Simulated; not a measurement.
Species: Pa73+. Configuration: [Ar] (the NIST ground configuration). Calculated with a radial shooting solver on a logarithmic mesh with Libxc functionals: Dirac Kohn-Sham, BLYP, spin-unpolarised, spherical densities, finite nucleus; Fermi nuclear charge, rms radius 5.6995 fm.

Unscreened Slater integrals over Kohn-Sham orbitals (cm^-1). Large and small components are both included.

\begin{tabular}{lr}
integral & value \\ \hline
F0(3p3/2,3p3/2) & 1345600 \\
F2(3p3/2,3p3/2) & 663880 \\
F0(3p3/2,3p1/2) & 1415800 \\
G2(3p3/2,3p1/2) & 654580 \\
F0(3p3/2,3s1/2) & 1368900 \\
G1(3p3/2,3s1/2) & 877520 \\
F0(3p3/2,2p3/2) & 1782400 \\
F2(3p3/2,2p3/2) & 475080 \\
G0(3p3/2,2p3/2) & 193110 \\
G2(3p3/2,2p3/2) & 211310 \\
F0(3p1/2,3p1/2) & 1504600 \\
F0(3p1/2,3s1/2) & 1444300 \\
G1(3p1/2,3s1/2) & 877230 \\
F0(3p1/2,2p3/2) & 1951900 \\
G2(3p1/2,2p3/2) & 216960 \\
F0(3s1/2,3s1/2) & 1397300 \\
F0(3s1/2,2p3/2) & 1817000 \\
G1(3s1/2,2p3/2) & 189000 \\
F0(2p3/2,2p3/2) & 3565100 \\
F2(2p3/2,2p3/2) & 1693200 \\
\end{tabular}

Run time: the calculation behind this took 0.06 s of wall time on one thread (processor not recorded).
